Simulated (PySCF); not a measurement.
Compound: C₈H₁₂.
Numbering: `[CH2:1]=[CH:2][C:3](=[CH2:4])[CH:5]1[CH2:6][CH2:7][CH2:8]1` (hydrogens: H9, H10 on C1; H11 on C2; H12, H13 on C4; H14 on C5; H15, H16 on C6; H17, H18 on C7; H19, H20 on C8)

The same species was optimised twice, with GFN2-xTB and with PBE0-D3(BJ)/def2-SVP (PySCF), and the same property calculations (PySCF, gas phase) were run on both structures.

| coordinate | GFN2-xTB | PBE0-D3(BJ)/def2-SVP | change |
| --- | --- | --- | --- |
| C1=C2 (Å) | 1.327 | 1.340 | +0.013 |
| C3=C4 (Å) | 1.333 | 1.345 | +0.012 |
| C2–C3 (Å) | 1.459 | 1.467 | +0.008 |
| C5–C6 (Å) | 1.545 | 1.552 | +0.007 |
| C7–C8 (Å) | 1.534 | 1.540 | +0.006 |
| C6–C7 (Å) | 1.534 | 1.538 | +0.004 |
| C3–C5 (Å) | 1.501 | 1.500 | -0.001 |
| C5–C8 (Å) | 1.540 | 1.540 | 0.000 |
| C3–C5–C6 (°) | 117.2 | 119.4 | +2.2 |
| C3–C5–C8 (°) | 119.4 | 121.4 | +2.0 |
| C5–C6–C7 (°) | 89.2 | 88.2 | -1.0 |
| C6–C7–C8 (°) | 89.3 | 88.5 | -0.8 |
| C5–C8–C7 (°) | 89.3 | 88.5 | -0.8 |
| C6–C5–C8 (°) | 88.7 | 87.9 | -0.8 |
| C2–C3–C5 (°) | 117.8 | 118.1 | +0.3 |
| C4–C3–C5 (°) | 122.8 | 122.6 | -0.2 |
| C1–C2–C3–C4 (°) | -168 | -177 | -9 |
| C2–C3–C5–C6 (°) | 59 | 69 | +10 |

Rotational constants: A = 3340, B = 1619, C = 1177 MHz (GFN2-xTB) against A = 3352, B = 1560, C = 1156 MHz (PBE0-D3(BJ)/def2-SVP). Point groups within 0.08 Å: C1 and C1.

On the GFN2-xTB structure: HOMO (eV) -6.69 [PBE0/pcSseg-1]; LUMO (eV) -0.67 [PBE0/pcSseg-1]; dipole (D) 0.31 [PBE0/pcSseg-1]; GIAO shielding of C1 (ppm) 66.1 [PBE0/pcSseg-1]; GIAO shielding of C2 (ppm) 40.9 [PBE0/pcSseg-1]; GIAO shielding of C3 (ppm) 26.7 [PBE0/pcSseg-1]; GIAO shielding of C4 (ppm) 65.7 [PBE0/pcSseg-1]; GIAO shielding of C5 (ppm) 149.9 [PBE0/pcSseg-1]; GIAO shielding of C6/C8 (mean) (ppm) 158.3 [PBE0/pcSseg-1]; GIAO shielding of C7 (ppm) 169.0 [PBE0/pcSseg-1].

Task: What do these properties become on the PBE0-D3(BJ)/def2-SVP structure?

Result: 
```
                                    property          level  on GFN2-xTB  on PBE0-D3(BJ)/def2-SVP  change
                                   HOMO (eV)  PBE0/pcSseg-1        -6.69                    -6.67   +0.02
                                   LUMO (eV)  PBE0/pcSseg-1        -0.67                    -0.75   -0.08
                                  dipole (D)  PBE0/pcSseg-1         0.31                     0.31    0.00
energy, GFN2-xTB geometry as zero (kcal/mol)  PBE0/pcSseg-1          0.0                     -1.3    -1.3
                  GIAO shielding of C1 (ppm)  PBE0/pcSseg-1         66.1                     63.1    -3.0
                  GIAO shielding of C2 (ppm)  PBE0/pcSseg-1         40.9                     37.7    -3.2
                  GIAO shielding of C3 (ppm)  PBE0/pcSseg-1         26.7                     26.8    +0.1
                  GIAO shielding of C4 (ppm)  PBE0/pcSseg-1         65.7                     62.1    -3.6
                  GIAO shielding of C5 (ppm)  PBE0/pcSseg-1        149.9                    146.5    -3.4
        GIAO shielding of C6/C8 (mean) (ppm)  PBE0/pcSseg-1        158.3                    154.8    -3.5
                  GIAO shielding of C7 (ppm)  PBE0/pcSseg-1        169.0                    164.4    -4.6
```

The heavy atoms differ by 0.105 Å rms after alignment. Among bonds between heavy atoms C1=C2 and C3=C4 change most and about equally (+0.012 to +0.013 Å). Changes are differences of the printed values. Neither structure is proved a minimum here.

The values belong to the conformer `[CH2:1]=[CH:2][C:3](=[CH2:4])[CH:5]1[CH2:6][CH2:7][CH2:8]1`: C1–C2–C3–C4 -177°, C2–C3–C5–C6 69°.

Wall time of the runs with 20 atoms in the input: PBE0/pcSseg-1 NMR shielding (2 runs), 28 to 30 s each; PBE0-D3(BJ)/def2-SVP geometry optimisation, 2.2 min. They ran on one thread (processor not recorded). This isn't a like-for-like benchmark.
